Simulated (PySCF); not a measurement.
PySCF input (TPSSh/def2-TZVPD):

```python
from pyscf import gto, scf, dft

mol = gto.M(
    atom='''
    Li    1.28259061    0.02236053   -0.00513137
    Cl   -0.03105679    1.77987029   -0.00668596
    Li   -1.28259061   -0.02236053    0.00513137
    Cl    0.03105679   -1.77987029    0.00668596
    ''',
    basis='def2-tzvpd',
    charge=0,
    spin=0,
    verbose=4,
)

mf = dft.RKS(mol, xc='tpssh').density_fit(auxbasis='def2-universal-jkfit')
mf.grids.level = 3
mf.conv_tol = 1e-9
mf.max_cycle = 100
mf.max_memory = 1500
mf.kernel()
if not mf.converged:
    mf = mf.newton()
    mf.kernel(mf.make_rdm1())
mf.analyze()
```

End of the output:

```
Extra cycle  E= -935.732780164295  delta_E= 7.5e-12  |g|= 3.43e-07  |ddm|= 8.44e-07
converged SCF energy = -935.732780164295
**** SCF Summaries ****
Total Energy =                        -935.732780164294923
Nuclear Repulsion Energy =              94.009981750523906
One-electron Energy =                -1480.831974963358562
Two-electron Energy =                  451.089213048539762
Two-electron Coulomb Energy =          511.573225831601292
DFT Exchange-Correlation Energy =      -60.484012783061516
HOMO-LUMO gap [eV] =                     6.343643243944401
**** MO energy ****
MO #1   energy= -101.314130858925  occ= 2
MO #2   energy= -101.314129904314  occ= 2
MO #3   energy= -9.31720642061622  occ= 2
MO #4   energy= -9.31720526623784  occ= 2
MO #5   energy= -7.05926710532185  occ= 2
MO #6   energy= -7.0592666387908   occ= 2
MO #7   energy= -7.05908587396015  occ= 2
MO #8   energy= -7.05908535079159  occ= 2
MO #9   energy= -7.05845468789088  occ= 2
MO #10  energy= -7.05845357585674  occ= 2
MO #11  energy= -1.96650897131952  occ= 2
MO #12  energy= -1.96578114838251  occ= 2
MO #13  energy= -0.736091859469099 occ= 2
MO #14  energy= -0.731760691191437 occ= 2
MO #15  energy= -0.31420941061476  occ= 2
MO #16  energy= -0.294168520299306 occ= 2
MO #17  energy= -0.290717722744762 occ= 2
MO #18  energy= -0.281355823121031 occ= 2
MO #19  energy= -0.278664529245539 occ= 2
MO #20  energy= -0.268986657664959 occ= 2
MO #21  energy= -0.0358620663897517 occ= 0
MO #22  energy= -0.0147955207508063 occ= 0
MO #23  energy= 0.00898509783432212 occ= 0
MO #24  energy= 0.0166045743566174 occ= 0
MO #25  energy= 0.0252209235700432 occ= 0
MO #26  energy= 0.0341539275565503 occ= 0
MO #27  energy= 0.0362537986116251 occ= 0
MO #28  energy= 0.0472723363107826 occ= 0
MO #29  energy= 0.0517518472455912 occ= 0
MO #30  energy= 0.0650916786992008 occ= 0
MO #31  energy= 0.0782553841376031 occ= 0
MO #32  energy= 0.0878924397399555 occ= 0
MO #33  energy= 0.0897018002431934 occ= 0
MO #34  energy= 0.096360914531025  occ= 0
MO #35  energy= 0.101486865006549  occ= 0
MO #36  energy= 0.109065150347705  occ= 0
MO #37  energy= 0.110697216010746  occ= 0
MO #38  energy= 0.120881428943413  occ= 0
MO #39  energy= 0.144008120519063  occ= 0
MO #40  energy= 0.148126074376807  occ= 0
MO #41  energy= 0.158606164086876  occ= 0
MO #42  energy= 0.186693322054489  occ= 0
MO #43  energy= 0.188415745486781  occ= 0
MO #44  energy= 0.200881927476272  occ= 0
MO #45  energy= 0.209455724611528  occ= 0
MO #46  energy= 0.222893148387621  occ= 0
MO #47  energy= 0.235009683649348  occ= 0
MO #48  energy= 0.253800260507915  occ= 0
MO #49  energy= 0.259073323851095  occ= 0
MO #50  energy= 0.267369309350766  occ= 0
MO #51  energy= 0.271312981710376  occ= 0
MO #52  energy= 0.282904524494897  occ= 0
MO #53  energy= 0.304634108202195  occ= 0
MO #54  energy= 0.32784386353334   occ= 0
MO #55  energy= 0.480064460960655  occ= 0
MO #56  energy= 0.490549921243142  occ= 0
MO #57  energy= 0.494054067711271  occ= 0
MO #58  energy= 0.495205661956014  occ= 0
MO #59  energy= 0.505050601437265  occ= 0
MO #60  energy= 0.514289065231406  occ= 0
MO #61  energy= 0.537432589415899  occ= 0
MO #62  energy= 0.60457271987297   occ= 0
MO #63  energy= 0.609784240563957  occ= 0
MO #64  energy= 0.633937921051719  occ= 0
MO #65  energy= 0.642550401083254  occ= 0
MO #66  energy= 0.646457617993113  occ= 0
MO #67  energy= 0.646480072607974  occ= 0
MO #68  energy= 0.64858367242727   occ= 0
MO #69  energy= 0.649893263992879  occ= 0
MO #70  energy= 0.662389757370768  occ= 0
MO #71  energy= 0.685289463005218  occ= 0
MO #72  energy= 0.686582014611416  occ= 0
MO #73  energy= 0.747314458467493  occ= 0
MO #74  energy= 0.843337292482631  occ= 0
MO #75  energy= 0.854471677756406  occ= 0
MO #76  energy= 0.857599153439439  occ= 0
MO #77  energy= 1.03957354037502   occ= 0
MO #78  energy= 1.04583289244702   occ= 0
MO #79  energy= 1.40745912328921   occ= 0
MO #80  energy= 1.51810491672192   occ= 0
MO #81  energy= 1.93588407229669   occ= 0
MO #82  energy= 1.94487075737936   occ= 0
MO #83  energy= 1.95472113534641   occ= 0
MO #84  energy= 1.96201415032142   occ= 0
MO #85  energy= 1.97239690184198   occ= 0
MO #86  energy= 1.98174297295814   occ= 0
MO #87  energy= 1.98499808699938   occ= 0
MO #88  energy= 2.04530455783952   occ= 0
MO #89  energy= 2.0497911292497    occ= 0
MO #90  energy= 2.05603090386874   occ= 0
MO #91  energy= 2.11761261866892   occ= 0
MO #92  energy= 2.11876984029126   occ= 0
MO #93  energy= 2.12304227390797   occ= 0
MO #94  energy= 2.12368048507646   occ= 0
MO #95  energy= 2.12418333497421   occ= 0
MO #96  energy= 2.12938976212832   occ= 0
MO #97  energy= 2.13154387074695   occ= 0
MO #98  energy= 2.13641780880596   occ= 0
MO #99  energy= 2.13846521030525   occ= 0
MO #100 energy= 2.14054179825971   occ= 0
MO #101 energy= 2.20620058099324   occ= 0
MO #102 energy= 2.24415365653621   occ= 0
MO #103 energy= 2.2714487785904    occ= 0
MO #104 energy= 2.30943612035965   occ= 0
MO #105 energy= 2.34777419569746   occ= 0
MO #106 energy= 2.37801448799082   occ= 0
MO #107 energy= 2.4460118658898    occ= 0
MO #108 energy= 2.45747073048569   occ= 0
MO #109 energy= 2.51469172250133   occ= 0
MO #110 energy= 2.54971873215398   occ= 0
MO #111 energy= 5.79886112400421   occ= 0
MO #112 energy= 5.81654330511576   occ= 0
MO #113 energy= 5.91296630099395   occ= 0
MO #114 energy= 5.97849546130635   occ= 0
MO #115 energy= 6.00881565130342   occ= 0
MO #116 energy= 6.01531690395194   occ= 0
MO #117 energy= 10.785199384459    occ= 0
MO #118 energy= 10.8097392384439   occ= 0
MO #119 energy= 10.8635753217722   occ= 0
MO #120 energy= 10.8738496008364   occ= 0
MO #121 energy= 10.9130974910531   occ= 0
MO #122 energy= 10.9249905766278   occ= 0
MO #123 energy= 14.3948477248386   occ= 0
MO #124 energy= 14.4786675178541   occ= 0
MO #125 energy= 24.8367210653224   occ= 0
MO #126 energy= 24.9255268952879   occ= 0
 ** Mulliken pop on meta-lowdin orthogonal AOs  **
 ** Mulliken pop  **
pop of  0 Li 1s           1.99939
pop of  0 Li 2s           0.17022
pop of  0 Li 3s           0.00036
pop of  0 Li 4s           0.00057
pop of  0 Li 5s           0.00004
pop of  0 Li 2px          0.00296
pop of  0 Li 2py          0.00453
pop of  0 Li 2pz          0.00450
pop of  0 Li 3px          0.00442
pop of  0 Li 3py          0.00765
pop of  0 Li 3pz          0.00158
pop of  0 Li 4px          0.00025
pop of  0 Li 4py          0.00006
pop of  0 Li 4pz          0.00015
pop of  0 Li 5px          0.00121
pop of  0 Li 5py          0.00314
pop of  0 Li 5pz          0.00012
pop of  1 Cl 1s           1.99999
pop of  1 Cl 2s           1.99977
pop of  1 Cl 3s           1.91447
pop of  1 Cl 4s           0.00236
pop of  1 Cl 5s           0.00038
pop of  1 Cl 6s           0.00025
pop of  1 Cl 2px          1.99992
pop of  1 Cl 2py          1.99992
pop of  1 Cl 2pz          1.99993
pop of  1 Cl 3px          1.92659
pop of  1 Cl 3py          1.93759
pop of  1 Cl 3pz          1.98179
pop of  1 Cl 4px          0.00405
pop of  1 Cl 4py          0.00235
pop of  1 Cl 4pz          0.00549
pop of  1 Cl 5px          0.00041
pop of  1 Cl 5py          0.00105
pop of  1 Cl 5pz          0.00011
pop of  1 Cl 6px          0.00064
pop of  1 Cl 6py          0.00078
pop of  1 Cl 6pz          0.00018
pop of  1 Cl 7px          0.00016
pop of  1 Cl 7py          0.00019
pop of  1 Cl 7pz          0.00003
pop of  1 Cl 3dxy         0.00497
pop of  1 Cl 3dyz         0.00294
pop of  1 Cl 3dz^2        0.00182
pop of  1 Cl 3dxz         0.00000
pop of  1 Cl 3dx2-y2      0.00308
pop of  1 Cl 4dxy         0.00125
pop of  1 Cl 4dyz         0.00200
pop of  1 Cl 4dz^2        0.00033
pop of  1 Cl 4dxz         0.00000
pop of  1 Cl 4dx2-y2      0.00167
pop of  1 Cl 5dxy         0.00001
pop of  1 Cl 5dyz         0.00113
pop of  1 Cl 5dz^2        0.00006
pop of  1 Cl 5dxz         0.00000
pop of  1 Cl 5dx2-y2      0.00096
pop of  1 Cl 4f-3         0.00005
pop of  1 Cl 4f-2         0.00000
pop of  1 Cl 4f-1         0.00007
pop of  1 Cl 4f+0         0.00005
pop of  1 Cl 4f+1         0.00004
pop of  1 Cl 4f+2         0.00001
pop of  1 Cl 4f+3         0.00002
pop of  2 Li 1s           1.99939
pop of  2 Li 2s           0.17022
pop of  2 Li 3s           0.00036
pop of  2 Li 4s           0.00057
pop of  2 Li 5s           0.00004
pop of  2 Li 2px          0.00296
pop of  2 Li 2py          0.00453
pop of  2 Li 2pz          0.00450
pop of  2 Li 3px          0.00442
pop of  2 Li 3py          0.00765
pop of  2 Li 3pz          0.00158
pop of  2 Li 4px          0.00025
pop of  2 Li 4py          0.00006
pop of  2 Li 4pz          0.00015
pop of  2 Li 5px          0.00121
pop of  2 Li 5py          0.00314
pop of  2 Li 5pz          0.00012
pop of  3 Cl 1s           1.99999
pop of  3 Cl 2s           1.99977
pop of  3 Cl 3s           1.91447
pop of  3 Cl 4s           0.00236
pop of  3 Cl 5s           0.00038
pop of  3 Cl 6s           0.00025
pop of  3 Cl 2px          1.99992
pop of  3 Cl 2py          1.99992
pop of  3 Cl 2pz          1.99993
pop of  3 Cl 3px          1.92659
pop of  3 Cl 3py          1.93759
pop of  3 Cl 3pz          1.98179
pop of  3 Cl 4px          0.00405
pop of  3 Cl 4py          0.00235
pop of  3 Cl 4pz          0.00549
pop of  3 Cl 5px          0.00041
pop of  3 Cl 5py          0.00105
pop of  3 Cl 5pz          0.00011
pop of  3 Cl 6px          0.00064
pop of  3 Cl 6py          0.00078
pop of  3 Cl 6pz          0.00018
pop of  3 Cl 7px          0.00016
pop of  3 Cl 7py          0.00019
pop of  3 Cl 7pz          0.00003
pop of  3 Cl 3dxy         0.00497
pop of  3 Cl 3dyz         0.00294
pop of  3 Cl 3dz^2        0.00182
pop of  3 Cl 3dxz         0.00000
pop of  3 Cl 3dx2-y2      0.00308
pop of  3 Cl 4dxy         0.00125
pop of  3 Cl 4dyz         0.00200
pop of  3 Cl 4dz^2        0.00033
pop of  3 Cl 4dxz         0.00000
pop of  3 Cl 4dx2-y2      0.00167
pop of  3 Cl 5dxy         0.00001
pop of  3 Cl 5dyz         0.00113
pop of  3 Cl 5dz^2        0.00006
pop of  3 Cl 5dxz         0.00000
pop of  3 Cl 5dx2-y2      0.00096
pop of  3 Cl 4f-3         0.00005
pop of  3 Cl 4f-2         0.00000
pop of  3 Cl 4f-1         0.00007
pop of  3 Cl 4f+0         0.00005
pop of  3 Cl 4f+1         0.00004
pop of  3 Cl 4f+2         0.00001
pop of  3 Cl 4f+3         0.00002
 ** Mulliken atomic charges  **
charge of    0Li =      0.79883
charge of    1Cl =     -0.79883
charge of    2Li =      0.79883
charge of    3Cl =     -0.79883
Dipole moment(X, Y, Z, Debye): -0.00000, -0.00000, -0.00000
```
